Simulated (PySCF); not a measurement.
Delta-SCF ions had no search for a lower state. Excitations are Tamm–Dancoff values on a coarser integration grid. The basis has no diffuse functions, so Rydberg states are missing or too high.

Species: C₃H₄N, SMILES `C=CC#[NH+]` (charge 1, multiplicity 1).

Q: Give the hole reorganisation energy (four-point), vertical electron affinity (Delta-SCF) and T1 excitation (TDA) at the level PySCF with r2SCAN-D4/def2-TZVP.

A: 
```json
{
  "hole reorganisation energy (four-point)": "0.659 eV",
  "vertical electron affinity (Delta-SCF)": "5.70 eV",
  "T1 excitation (TDA)": "3.49 eV"
}
```
